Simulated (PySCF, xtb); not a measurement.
In(F)2(Me)(SH2) (CH₅F₂InS), SMILES S.[CH3][In]([F])[F] (of its parts, which are bonded in the computed structure), neutral, multiplicity 1.

xtb with GFN2-xTB at its own geometry gives an orbital gap of 3.65 eV and a dipole moment of 4.01 D.

Coordinates come from a B3LYP-D3(BJ)/def2-SVP optimisation. The structure was generated by enumeration; whether it is a known compound was not checked. The def2 effective core potentials stand for the cores of In; spin–orbit coupling is left out.

Problem. What does r2SCAN/def2-TZVP (PySCF) give? (An estimate is asked for; the answer gives what the named calculation found.)

Solution. gap 5.78 eV (levels -7.54 and -1.76 eV), dipole 3.39 D.
